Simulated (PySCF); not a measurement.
Someone meant to run WB97X/6-31G* (PySCF) on H₂O₂Si (SMILES O[Si]O), singlet, geometry from GFN2-xTB.

Input for PySCF:
```python
from pyscf import gto, scf, dft

mol = gto.M(
    atom='''
Si    0.15319801   -0.38458992    0.45801823
O     1.07296624    0.79473896   -0.15028089
H     0.78344006    1.36574561   -0.86587358
O    -1.19382305   -0.19849431   -0.49296207
H    -1.96135769   -0.75144383   -0.40043795
''',
    basis='6-31g*',
    verbose=4,
)

mf = dft.RKS(mol)
mf.xc = 'wb97x'
mf.omega = 0
mf.kernel()
```

What the program printed (banner, timings and long lists left out):

```
PySCF version 2.14.0

[INPUT] verbose = 4
[INPUT] num. atoms = 5
[INPUT] num. electrons = 32
[INPUT] charge = 0
[INPUT] spin (= nelec alpha-beta = 2S) = 0
[INPUT] symmetry False subgroup None
[INPUT] Mole.unit = angstrom
[INPUT] Symbol           X                Y                Z      unit          X                Y                Z       unit  Magmom
[INPUT]  1 Si     0.153198010000  -0.384589920000   0.458018230000 AA    0.289502281728  -0.726769619068   0.865529014758 Bohr   0.0
[INPUT]  2 O      1.072966240000   0.794738960000  -0.150280890000 AA    2.027612334504   1.501838974922  -0.283989723856 Bohr   0.0
[INPUT]  3 H      0.783440060000   1.365745610000  -0.865873580000 AA    1.480487148413   2.580885158727  -1.636263924697 Bohr   0.0
[INPUT]  4 O     -1.193823050000  -0.198494310000  -0.492962070000 AA   -2.255998605693  -0.375099883185  -0.931563302099 Bohr   0.0
[INPUT]  5 H     -1.961357690000  -0.751443830000  -0.400437950000 AA   -3.706428866410  -1.420023036694  -0.756718055382 Bohr   0.0

nuclear repulsion = 104.345710357548
number of shells = 24
number of NR pGTOs = 113
number of NR cGTOs = 50
basis = 6-31g*
ecp = {}

******** <class 'pyscf.dft.rks.RKS'> ********
method = RKS
initial guess = minao
damping factor = 0
level_shift factor = 0
DIIS = <class 'pyscf.scf.diis.CDIIS'>
diis_start_cycle = 1
diis_space = 8
diis_damp = 0
SCF conv_tol = 1e-09
SCF conv_tol_grad = None
SCF max_cycles = 50
direct_scf = True
direct_scf_tol = 1e-13
XC library pyscf.dft.libxc version 7.1.2
    S. Lehtola, C. Steigemann, M. J. T. Oliveira, and M. A. L. Marques,  SoftwareX 7, 1–5 (2018)
XC functionals = wb97x
    J.-D. Chai and M. Head-Gordon,  J. Chem. Phys. 128, 084106 (2008)
radial grids:
    Treutler-Ahlrichs [JCP 102, 346 (1995); DOI:10.1063/1.469408] (M4) radial grids

becke partition: Becke, JCP 88, 2547 (1988); DOI:10.1063/1.454033
pruning grids: <function nwchem_prune>
grids dens level: 3
symmetrized grids: False
atomic radii adjust function: <function treutler_atomic_radii_adjust>
small_rho_cutoff = 0
Set gradient conv threshold to 3.16228e-05
Initial guess from minao.
tot grids = 66960
init E= -468.386436871643
  HOMO = -0.558261454970324  LUMO = -0.216378889001509  gap/eV = 9.30310
cycle= 1 E= -468.686086589374  delta_E= -0.3  |g|= 1.17  |ddm|= 2.41
  HOMO = -0.509501990927721  LUMO = -0.0297513894145625  gap/eV = 13.05468
cycle= 2 E= -468.947428317451  delta_E= -0.261  |g|= 0.522  |ddm|= 1.26
  HOMO = -0.555046445415073  LUMO = -0.0310904938509236  gap/eV = 14.25757
cycle= 3 E= -469.003031041105  delta_E= -0.0556  |g|= 0.0614  |ddm|= 0.355
  HOMO = -0.559003122848551  LUMO = -0.0230496394087836  gap/eV = 14.58404
cycle= 4 E= -469.005407580176  delta_E= -0.00238  |g|= 0.0122  |ddm|= 0.161
  HOMO = -0.55670979829557  LUMO = -0.0212520289989873  gap/eV = 14.57055
cycle= 5 E= -469.005521555825  delta_E= -0.000114  |g|= 0.0035  |ddm|= 0.0349
  HOMO = -0.556783169521663  LUMO = -0.0211533575302272  gap/eV = 14.57523
cycle= 6 E= -469.005530018716  delta_E= -8.46e-06  |g|= 0.00112  |ddm|= 0.00806
  HOMO = -0.556760939143645  LUMO = -0.0210847766429656  gap/eV = 14.57649
cycle= 7 E= -469.005530626755  delta_E= -6.08e-07  |g|= 0.000303  |ddm|= 0.00184
  HOMO = -0.55671054269689  LUMO = -0.0210633058254763  gap/eV = 14.57570
cycle= 8 E= -469.005530676276  delta_E= -4.95e-08  |g|= 6.68e-05  |ddm|= 0.000572
  HOMO = -0.556706807117267  LUMO = -0.0210712951113261  gap/eV = 14.57538
cycle= 9 E= -469.005530678935  delta_E= -2.66e-09  |g|= 1.47e-05  |ddm|= 0.000129
  HOMO = -0.55670605018197  LUMO = -0.0210710390658648  gap/eV = 14.57537
cycle= 10 E= -469.00553067907  delta_E= -1.35e-10  |g|= 2.58e-06  |ddm|= 2.78e-05
  HOMO = -0.556706175393793  LUMO = -0.021071049191181  gap/eV = 14.57537
Extra cycle  E= -469.005530679073  delta_E= -3.41e-12  |g|= 1.16e-06  |ddm|= 3.72e-06
converged SCF energy = -469.005530679073
```

Problem. Why isn't this the intended calculation, and what should change?

Solution. mf.omega = 0 was set on a range-separated functional. The run ends without an error, but with the wrong result: -469.00553 Eh against -441.11780 Eh for the correct input (-27.89 Eh). Mend: drop the line.
```diff
 mf.xc = 'wb97x'
-mf.omega = 0
 mf.kernel()
```
